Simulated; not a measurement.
Species: W2+. Configuration: [Kr] 4d10 4f14 5s2 5p5 5d4 6d1 (not the ground configuration). Calculated with a radial shooting solver on a logarithmic mesh with Libxc functionals: Dirac Kohn-Sham, PBE, spin-unpolarised, spherical densities, point nucleus; open shells fill j = l - 1/2 first.

Radial electron density D(r) = 4 pi r^2 rho(r):

| r (bohr) | D(r) (e/bohr) |
|---|---|
| 0.0009321 | 7.085 |
| 0.001094 | 9.053 |
| 0.001284 | 11.52 |
| 0.001506 | 14.59 |
| 0.001768 | 18.36 |
| 0.002074 | 22.97 |
| 0.002434 | 28.50 |
| 0.002857 | 35.03 |
| 0.003352 | 42.60 |
| 0.003903 | 50.71 |
| 0.00458 | 60.05 |
| 0.005375 | 69.91 |
| 0.006307 | 79.80 |
| 0.007401 | 89.05 |
| 0.008686 | 96.84 |
| 0.01019 | 102.3 |
| 0.01196 | 104.9 |
| 0.01404 | 104.3 |
| 0.01647 | 101.0 |
| 0.01933 | 96.60 |
| 0.02268 | 93.25 |
| 0.02662 | 93.52 |
| 0.03124 | 99.18 |
| 0.03666 | 110.0 |
| 0.04302 | 123.0 |
| 0.05048 | 132.9 |
| 0.05924 | 134.9 |
| 0.06952 | 127.3 |
| 0.08159 | 114.7 |
| 0.09574 | 105.6 |
| 0.1115 | 106.6 |
| 0.1308 | 116.3 |
| 0.1535 | 124.0 |
| 0.1801 | 117.7 |
| 0.2114 | 96.68 |
| 0.2481 | 73.66 |
| 0.2911 | 63.63 |
| 0.3416 | 68.40 |
| 0.4009 | 75.50 |
| 0.4704 | 72.24 |
| 0.5521 | 57.72 |
| 0.6479 | 40.25 |
| 0.7603 | 27.25 |
| 0.8922 | 20.00 |
| 1.047 | 15.79 |
| 1.229 | 12.17 |
| 1.442 | 8.519 |
| 1.692 | 5.305 |
| 1.986 | 2.960 |
| 2.33 | 1.507 |
| 2.734 | 0.7360 |
| 3.183 | 0.4138 |
| 3.736 | 0.3123 |
| 4.384 | 0.2976 |
| 5.144 | 0.2595 |
| 6.037 | 0.1743 |
| 7.085 | 0.08625 |
| 8.314 | 0.03063 |
| 9.756 | 0.007347 |
| 11.45 | 0.001118 |
| 13.44 | 0.0001019 |

D(r) has 4 maxima, at r = 0.0125, 0.0565, 0.157, 0.417 bohr, and minima at 0.0244, 0.102, 0.296 bohr, inside which lie 2.02, 11.14, 29.93 electrons.

The run behind this took 0.22 s of wall time on one thread (processor not recorded).
